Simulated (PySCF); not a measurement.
C3H14ClNSi3.
Geometry (PBE0-D3(BJ)/def2-SVP, Å), atoms numbered from 1 in this order:
```xyz
22
C3H14ClNSi3 angstrom
C     -3.0863   -1.1132    0.1929
C     -2.3965   -1.2346   -1.1629
Si    -1.6898    0.3950   -1.7824
Cl    -0.6058    0.0285   -3.5297
Si    -0.1242    1.2780   -0.2821
Si     1.4597   -0.4072    0.1052
N      2.5692    0.1246    1.3245
C      3.7797   -0.5734    1.6880
H     -3.9118   -0.3834    0.1697
H     -3.5106   -2.0761    0.5167
H     -2.3837   -0.7872    0.9769
H     -1.5644   -1.9576   -1.1158
H     -3.0910   -1.6141   -1.9320
H     -2.7865    1.3508   -2.1270
H      0.5138    2.4964   -0.8707
H     -0.7830    1.6678    1.0087
H      0.6968   -1.6688    0.4268
H      2.2228   -0.6983   -1.1479
H      2.2017    0.7170    2.0604
H      4.2009   -1.0755    0.8023
H      3.6384   -1.3502    2.4650
H      4.5509    0.1265    2.0520
```

Level of theory: PySCF 2.14.0, density-fitted response routines, TDDFT wB97X-D/def2-SVPD, vertical, gas phase, core orbitals frozen in the response.

Transition dipole moments from the ground state, in atomic units and in the frame of the coordinates above (overall signs are arbitrary), for the states with f of 0.002 or more among the lowest 8:

| state | E (hartree) | μx | μy | μz |
| --- | --- | --- | --- | --- |
| S2 | 0.2297 | -0.246 | 0.165 | 0.016 |
| S3 | 0.2414 | -0.101 | 0.251 | -0.223 |
| S4 | 0.2439 | -0.453 | 0.082 | -0.359 |
| S5 | 0.2511 | 0.246 | 0.066 | 0.336 |
| S6 | 0.2558 | -0.169 | 0.232 | -0.003 |
| S7 | 0.2605 | 0.275 | 0.009 | 0.132 |
| S8 | 0.2621 | 0.050 | -0.341 | -0.198 |

Task: What oscillator strength does each state have?

Result: f = (2/3) ΔE |μ|² with ΔE in hartree (27.2114 eV).

```
state  |μ|² (au)  |μ| (D)      f
   S2      0.088     0.75  0.013
   S3      0.123     0.89  0.020
   S4      0.341     1.48  0.055
   S5      0.178     1.07  0.030
   S6      0.082     0.73  0.014
   S7      0.093     0.78  0.016
   S8      0.158     1.01  0.028
```

Task: What angle do the transition dipoles of S2 and S4 make?

Result: |cos θ| = |μa·μb| / (|μa| |μb|) = 0.69, so θ ≈ 46° (taken between 0 and 90°, since the signs are arbitrary).

Task: How is the summed strength of these states shared among x, y and z?

Result: (2/3) Σ ΔE μα² gives 0.073 for x, 0.046 for y and 0.058 for z, 0.176 in all.

Task: What peak molar absorption coefficient would the strongest computed level give as a lone Gaussian band 0.5 eV wide at half height?

Result: ε(max) = 2.175×10⁸ f / FWHM, with the width in cm⁻¹. S4: 2.175×10⁸ × 0.0554 / 4033 ≈ 3000 L mol⁻¹ cm⁻¹.

All these states lie below the vertical ionisation energy of 8.78 eV (ΔSCF).

One conformer stands for the species.

Without π bonds the low states may be Rydberg-like; a valence basis with one diffuse set may place them up to an eV too high.

Time and hardware: the TDDFT wB97X-D/def2-SVPD run behind this (22 atoms in its input) needed 7.6 min of wall time on one thread (processor not recorded).
